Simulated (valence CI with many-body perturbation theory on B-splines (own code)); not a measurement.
**Questions on Fl**

Method: relativistic CI+MBPT: four valence electrons over a frozen Dirac-Fock core [Rn] 5f14 6d10, a basis of 9 s, 9 p, 8 d, 6 f, 3 g, 1 h functions for each j, with the one-electron correlation potential Σ1, the two-electron term Σ2, the three-electron term Σ3, Breit, model QED; selected CI, second order for the rest, scaled by the run's own slope (own B-spline code, finite nucleus).

Mean errors against measured p-block spectra of neutral and singly charged atoms are about 60 cm⁻¹ for light ones, 150 cm⁻¹ for heavy ones and 200 to 350 for 6p and 7p shells, the worst levels three or four times that. The list stops below the first excitations out of the core.

Levels are named by their leading jj configuration (3d3/2^4 stands for four electrons in 3d with j = 3/2), which in mixed levels can hold well under half, so a name can repeat and another be missing.

Rates and lifetimes use the calculated energies. Strong lines usually hold to 10 to 20 %, long lifetimes can be off by a factor of two.

Question: What is the ground level?

Answer: (7s^2 7p1/2^2) J=0, composition 71 % 7s²7p² ³P + 27 % 7s²7p² ¹S.

Question: How well does LS coupling describe the low levels?

Answer: Among the lowest 15 levels the leading LS term, summed over configurations, holds 69 % on average. For single configurations the figures are 66 % in LS and 96 % in jj coupling. Terms mix most in the J = 3 level at 55782 cm⁻¹, where the leading one holds 46 %.

Question: Where does the other parity begin?

Answer: At (7s^2 7p1/2 8s) J=0, 43298 cm⁻¹.

Question: What is the ionisation energy?

Answer: 8.4702 eV.

Question: What are the static dipole polarisabilities of the lowest levels?

Answer: (7s^2 7p1/2^2) J=0 31.4 bohr³, of which the core gives 6.05. The recommended value for the atom is 31 ± 4 bohr³ (Schwerdtfeger and Nagle, table of static dipole polarizabilities (2023 update)).

Question: Name the longest-lived excited levels whose lifetime is computed, and their main decay.

Answer: (7s^2 7p1/2 7p3/2) J=2 at 30355 cm⁻¹ lives 18.7 ms, mostly by E2 to (7s^2 7p1/2^2) J=0; (7s^2 7p1/2 7p3/2) J=1 at 28149 cm⁻¹ lives 4.24 ms, mostly by M1 to (7s^2 7p1/2^2) J=0.

Question: Among levels below 57910 cm⁻¹, which E1 lines absorb most strongly from the ground level?

Answer: to (7s^2 7p1/2 7d3/2) J=1 at 179.5 nm, f = 0.274; to (7s^2 7p1/2 8s) J=1 at 229.1 nm, f = 0.182; to (7s^2 7p1/2 9s) J=1 at 175.5 nm, f = 0.0615.

Cost: the calculation behind this needed 2.1 min of wall time on one thread of Intel Xeon 6975P-C (Granite Rapids). The host was shared, so the time is rough.
